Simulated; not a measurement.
Two members of one family (Series W(CH)X3), computed with an electronic-structure code in the gas phase; def2 core potentials for W, no spin–orbit coupling. The two geometries come from different levels. Names give formal oxidation states. A dash marks a value that wasn't run or was left out as unsound. The structures are stationary points that may keep the symmetry of their start. Remarks come from the PBE and PBE0 runs and from stability tests at other levels; not every state was tested.

First: W(CH)F3 (singlet, charge 0, r2SCAN-D4/def2-SVP geometry).

```xyz
6

W    -0.287   -0.224   -0.394
C     0.645    0.504    0.885
H     1.231    0.961    1.687
F    -0.963   -1.790    0.373
F     0.961   -0.511   -1.757
F    -1.586    1.061   -0.794
```

| level | HOMO (eV) | LUMO (eV) | gap (eV) | vertical IE (eV) | vertical triplet (eV) |
| --- | --- | --- | --- | --- | --- |
| PBE-D4/def2-TZVP | -6.53 | -2.91 | 3.62 | 9.97 | 3.33 |
| r2SCANh-D4/def2-TZVP | -7.31 | -2.45 | 4.86 | – | – |
| PBE0-D4/def2-SVP | -7.89 | -1.94 | 5.95 | – | – |
| PBE0-D4/def2-TZVP | -7.87 | -2.00 | 5.87 | 10.19 | 3.11 |
| PBE0-D4/def2-TZVPD | -7.88 | -2.03 | 5.85 | – | – |

Metal–donor distances: 1 × C 1.74 Å, 3 × F 1.87 Å. Remarks: restricted SCF unstable in HF.

Second: W(CH)(OH)3 (singlet, charge 0, PBE0-D4/def2-SVP geometry).

```
atom   x (Å)   y (Å)   z (Å)
  W1  -0.369  -0.034   0.010
  C2   1.368   0.126  -0.038
  H3   2.456   0.226  -0.069
  O4  -1.047   1.734   0.048
  H5  -0.506   2.531   0.040
  O6  -0.750  -1.004   1.592
  H7  -0.090  -1.324   2.213
  O8  -0.842  -0.974  -1.565
  H9  -0.220  -1.281  -2.230
```

**Question.** Estimate how these quantities change from the first to the second (second minus first).

**Answer.** 
```tsv
level	Δ HOMO (eV)	Δ LUMO (eV)	Δ gap (eV)	Δ vertical IE (eV)	Δ vertical triplet (eV)
PBE-D4/def2-TZVP	0.80	1.61	0.81	-0.99	0.66
r2SCANh-D4/def2-TZVP	0.87	1.61	0.74	–	–
PBE0-D4/def2-SVP	0.90	1.61	0.71	–	–
PBE0-D4/def2-TZVP	0.89	1.55	0.66	-1.10	0.66
PBE0-D4/def2-TZVPD	0.86	1.43	0.57	–	–
```

Metal–donor distances: 1 × C 1.75 Å, 3 × O 1.89 Å. Remarks: restricted SCF unstable in HF.

Wall times: PBE0-D4/def2-SVP single point (2 runs, 6 to 9 atoms), 0.5 to 0.65 s each; r2SCANh-D4/def2-TZVP single point (2 runs, 6 to 9 atoms), 1.4 to 1.6 s each; PBE-D4/def2-TZVP single point (6 runs, 6 to 9 atoms), 0.7 to 9.5 s each; PBE0-D4/def2-TZVPD single point (4 runs, 6 to 9 atoms), 1.3 to 18 s each; PBE0-D4/def2-SVP relaxation (9 atoms), 6 s; PBE0-D4/def2-TZVP single point (6 runs, 6 to 9 atoms), 0.9 to 14 s each; r2SCAN-D4/def2-SVP relaxation (6 atoms), 7.5 s. They ran on 4 threads of Intel Xeon 6975P-C or Intel Xeon Platinum 8581C. Each time covers all that its run computed. The hosts were shared, so the times are rough. The program was a development build.
